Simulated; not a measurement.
Total energies of C2H7BSi (`B1C[SiH2]C1`).

Z-matrix (Å, degrees):
```
Si
C 1 1.913
B 1 2.183 2 44.0
C 1 1.913 2 81.8 3 -26.3
H 1 1.483 2 116.3 3 89.1
H 1 1.484 2 115.1 3 -140.2
H 2 1.085 1 125.4 3 -120.0
H 2 1.095 1 100.6 3 114.3
H 3 1.198 1 128.4 2 109.6
H 4 1.085 1 125.4 2 146.3
H 4 1.095 1 100.6 2 -88.0
```

Total charge 0; spin multiplicity 1. The geometry is a stationary point of PBE0-D4/def2-TZVP. Basis def2-TZVPP.

RPA on PBE orbitals: Hartree–Fock energy of these orbitals -393.40974 Eh, correlation -1.00833 Eh (frozen core).

| functional | energy without D4 (Eh) | D4 term (kJ/mol) |
| --- | --- | --- |
| LDA (SPW92) | -392.57725 | – |
| revPBE | -394.70100 | -67.9 |

Q: Give the same for PBE, BLYP, r2SCAN, B97M-V, PBE0, B3LYP, r2SCANh, r2SCAN0, HSE06 (plane-wave form), BHLYP, CAM-B3LYP, LC-ωPBE, ωB97X-V, ωB97M-V, B2PLYP, PBE-QIDH. (Estimate.)

A: the program gave:
| functional | energy without D4 (Eh) | D4 term (kJ/mol) |
| --- | --- | --- |
| PBE | -394.48263 | -21.3 |
| BLYP | -394.72108 | -47.9 |
| r2SCAN | -394.70009 | -5.0 |
| B97M-V | -394.73938 | – |
| PBE0 | -394.53647 | -17.8 |
| B3LYP | -394.82508 | -34.6 |
| r2SCANh | -394.69605 | -5.3 |
| r2SCAN0 | -394.69077 | -5.9 |
| HSE06 (plane-wave form) | -394.52260 | -16.5 |
| BHLYP | -394.72888 | -25.9 |
| CAM-B3LYP | -394.73052 | -17.9 |
| LC-ωPBE | -394.63248 | – |
| ωB97X-V | -394.72202 | – |
| ωB97M-V | -394.70931 | – |
| B2PLYP | -394.56538 | – |
| PBE-QIDH | -394.43569 | – |

B3LYP takes the VWN-RPA correlation (the form of Gaussian; ORCA's B3LYP/G). HSE06 is the plane-wave form, built on full-range PBE exchange. The double hybrids freeze the cores in their second-order part.

LC-ωPBE has ω = 0.4 bohr⁻¹.

Wall times of runs on this molecule (11 atoms): LC-wPBE/def2-TZVPP single point, 5.5 s; PBE0-D4/def2-TZVPP single point, 6 s; wB97X-V/def2-TZVPP single point, 15 s; wB97M-V/def2-TZVPP single point, 24 s; PBE0-D4/def2-TZVP relaxation, 42 s; PBE0-D4/def2-TZVP vibrational analysis, 3.4 min. They ran on 2 threads of Arm Neoverse V1. The hosts were shared, and the program was a development build.
